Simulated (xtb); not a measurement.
Input file for xtb: GFN2-xTB on H6InN (SMILES N.[InH3]), a point of a bond scan (R = 0.811 Å).

```
$ xtb mol.xyz --gfn 2 --sp --chrg 0 --uhf 0
8

In    -0.31955275    -0.04954558     0.23611155
H      0.53990226    -0.80253551     1.55008233
H     -0.72353603     1.64023886     0.35273930
H     -1.21100691    -1.05393768    -0.87234772
N      1.61916781     0.25104651    -1.19637280
H      1.40863391     0.60662513    -1.89457826
H      2.04781425    -0.64205645    -1.41350722
H      2.31473594     0.83317866    -0.74269321
```

The log:

```
[...]
           -------------------------------------------------
          |                Calculation Setup                |
           -------------------------------------------------



           -------------------------------------------------
          |                 G F N 2 - x T B                 |
           -------------------------------------------------

        Reference                      10.1021/acs.jctc.8b01176
      * Hamiltonian:
        H0-scaling (s, p, d)           1.850000    2.230000    2.230000
        zeta-weighting                 0.500000
      * Dispersion:
        s8                             2.700000
        a1                             0.520000
        a2                             5.000000
        s9                             5.000000
      * Repulsion:
        kExp                           1.500000    1.000000
        rExp                           1.000000
      * Coulomb:
        alpha                          2.000000
        third order                    shell-resolved
        anisotropic                    true
        a3                             3.000000
        a5                             4.000000
        cn-shift                       1.200000
        cn-exp                         4.000000
        max-rad                        5.000000


          ...................................................
          :                      SETUP                      :
          :.................................................:
          :  # basis functions                  20          :
          :  # atomic orbitals                  19          :
          :  # shells                           11          :
          :  # electrons                        14          :
          :  max. iterations                   250          :
          :  Hamiltonian                  GFN2-xTB          :
          :  restarted?                      false          :
          :  GBSA solvation                  false          :
          :  PC potential                    false          :
          :  electronic temp.          300.0000000     K    :
          :  accuracy                    1.0000000          :
          :  -> integral cutoff          0.2500000E+02      :
          :  -> integral neglect         0.1000000E-07      :
          :  -> SCF convergence          0.1000000E-05 Eh   :
          :  -> wf. convergence          0.1000000E-03 e    :
          :  Broyden damping             0.4000000          :
          :  net charge                          0          :
          :  unpaired electrons                  0          :
          ...................................................

 iter      E             dE          RMSdq      gap      omega  full diag
   1     -7.0496010 -0.704960E+01  0.686E+00    4.02       0.0  T
   2     -7.2355256 -0.185925E+00  0.140E+01    5.78       1.0  T
   3     -7.2371937 -0.166811E-02  0.128E+01    5.78       1.0  T
   4     -7.2411191 -0.392534E-02  0.590E-01    5.89       1.0  T
   5     -7.2413647 -0.245666E-03  0.336E-01    5.91       1.0  T
   6     -7.2413800 -0.152803E-04  0.491E-02    5.90       1.0  T
   7     -7.2413808 -0.758741E-06  0.282E-02    5.90       1.3  T
   8     -7.2413811 -0.288360E-06  0.831E-03    5.91       4.3  T
   9     -7.2413811 -0.483251E-07  0.206E-03    5.91      17.2  T
  10     -7.2413811 -0.241836E-08  0.168E-03    5.91      21.0  T
  11     -7.2413811 -0.984120E-09  0.140E-04    5.91     253.2  T
  12     -7.2413811 -0.564881E-12  0.750E-05    5.91     471.5  T

   *** convergence criteria satisfied after 12 iterations ***

         #    Occupation            Energy/Eh            Energy/eV
      -------------------------------------------------------------
         1        2.0000           -0.6834508             -18.5976
         2        2.0000           -0.5820103             -15.8373
         3        2.0000           -0.5774108             -15.7121
         4        2.0000           -0.5379647             -14.6388
         5        2.0000           -0.4668589             -12.7039
         6        2.0000           -0.3959417             -10.7741
         7        2.0000           -0.3952049             -10.7541 (HOMO)
         8                         -0.1781180              -4.8468 (LUMO)
         9                         -0.1159005              -3.1538
        10                         -0.0790448              -2.1509
        11                         -0.0788027              -2.1443
        12                         -0.0210481              -0.5727
       ...                                ...                  ...
        19                          0.7956519              21.6508
      -------------------------------------------------------------
                  HL-Gap            0.2170869 Eh            5.9072 eV
             Fermi-level           -0.2866614 Eh           -7.8005 eV

 SCC (total)                   0 d,  0 h,  0 min,  0.004 sec
 SCC setup                      ...        0 min,  0.000 sec (  1.932%)
 Dispersion                     ...        0 min,  0.000 sec (  1.048%)
 classical contributions        ...        0 min,  0.000 sec (  0.376%)
 integral evaluation            ...        0 min,  0.000 sec ( 11.904%)
 iterations                     ...        0 min,  0.002 sec ( 59.181%)
 molecular gradient             ...        0 min,  0.001 sec ( 22.408%)
 printout                       ...        0 min,  0.000 sec (  2.852%)

         :::::::::::::::::::::::::::::::::::::::::::::::::::::
         ::                     SUMMARY                     ::
         :::::::::::::::::::::::::::::::::::::::::::::::::::::
         :: total energy              -7.097986074747 Eh    ::
         :: gradient norm              0.505136871559 Eh/a0 ::
         :: HOMO-LUMO gap              5.907234813844 eV    ::
         ::.................................................::
         :: SCC energy                -7.241379538272 Eh    ::
         :: -> isotropic ES            0.019857105209 Eh    ::
         :: -> anisotropic ES          0.008148225232 Eh    ::
         :: -> anisotropic XC          0.003355834326 Eh    ::
         :: -> dispersion             -0.002898306059 Eh    ::
         :: repulsion energy           0.143393463525 Eh    ::
         :: add. restraining           0.000000000000 Eh    ::
         :: total charge               0.000000000000 e     ::
         :::::::::::::::::::::::::::::::::::::::::::::::::::::

           -------------------------------------------------
          |                Property Printout                |
           -------------------------------------------------

    * Orbital Energies and Occupations

         #    Occupation            Energy/Eh            Energy/eV
      -------------------------------------------------------------
         1        2.0000           -0.6834508             -18.5976
         2        2.0000           -0.5820103             -15.8373
         3        2.0000           -0.5774108             -15.7121
         4        2.0000           -0.5379647             -14.6388
         5        2.0000           -0.4668589             -12.7039
         6        2.0000           -0.3959417             -10.7741
         7        2.0000           -0.3952049             -10.7541 (HOMO)
         8                         -0.1781180              -4.8468 (LUMO)
         9                         -0.1159005              -3.1538
        10                         -0.0790448              -2.1509
        11                         -0.0788027              -2.1443
        12                         -0.0210481              -0.5727
        13                         -0.0165618              -0.4507
        14                          0.0480643               1.3079
Note: The following floating-point exceptions are signalling: IEEE_UNDERFLOW_FLAG IEEE_DENORMAL
normal termination of xtb
        15                          0.1900492               5.1715
        16                          0.4897517              13.3268
        17                          0.6967015              18.9582
        18                          0.7196977              19.5840
        19                          0.7956519              21.6508
      -------------------------------------------------------------
                  HL-Gap            0.2170869 Eh            5.9072 eV
             Fermi-level           -0.2866614 Eh           -7.8005 eV

     #   Z          covCN         q      C6AA      α(0)
     1  49 In       3.348     0.018   282.099    31.689
     2   1 H        0.897    -0.098     5.519     3.676
     3   1 H        0.897    -0.096     5.436     3.648
     4   1 H        0.897    -0.096     5.436     3.648
     5   7 N        3.240    -0.337    28.658     7.951
     6   1 H        0.863     0.212     1.046     1.602
     7   1 H        0.860     0.199     1.113     1.652
     8   1 H        0.860     0.199     1.113     1.652

 Mol. C6AA /au·bohr⁶  :       1032.911308
 Mol. C8AA /au·bohr⁸  :      69570.962051
 Mol. α(0) /au        :         55.520073


Wiberg/Mayer (AO) data.
largest (>0.10) Wiberg bond orders for each atom

 ---------------------------------------------------------------------------
     #   Z sym  total        # sym  WBO       # sym  WBO       # sym  WBO
 ---------------------------------------------------------------------------
     1  49 In   2.737 --     4 H    0.768     3 H    0.768     2 H    0.768
                             5 N    0.402
     2   1 H    0.990 --     1 In   0.768     4 H    0.101     3 H    0.101
     3   1 H    0.991 --     1 In   0.768     4 H    0.101     2 H    0.101
     4   1 H    0.991 --     1 In   0.768     3 H    0.101     2 H    0.101
     5   7 N    3.292 --     6 H    0.944     8 H    0.943     7 H    0.943
                             1 In   0.402
     6   1 H    0.955 --     5 N    0.944
     7   1 H    0.961 --     5 N    0.943
     8   1 H    0.961 --     5 N    0.943
 ---------------------------------------------------------------------------

Topologies differ in total number of bonds
Writing topology from bond orders to xtbtopo.mol

molecular dipole:
                 x           y           z       tot (Debye)
 q only:        1.410       0.196      -0.992
   full:        1.648       0.242      -1.188       5.201
molecular quadrupole (traceless):
                xx          xy          yy          xz          yz          zz
 q only:        3.786       1.073      -3.543      -5.303      -0.571      -0.243
  q+dip:        4.317       1.277      -3.915      -6.081      -0.494      -0.403
   full:        5.872       1.841      -5.750      -8.730      -1.043      -0.123


           -------------------------------------------------
          | TOTAL ENERGY               -7.097986074747 Eh   |
          | GRADIENT NORM               0.505136871559 Eh/α |
          | HOMO-LUMO GAP               5.907234813844 eV   |
           -------------------------------------------------

------------------------------------------------------------------------
------------------------------------------------------------------------
 total:
 SCF:
```

The run finished.

Cost: around 0.03 core-seconds (rough).
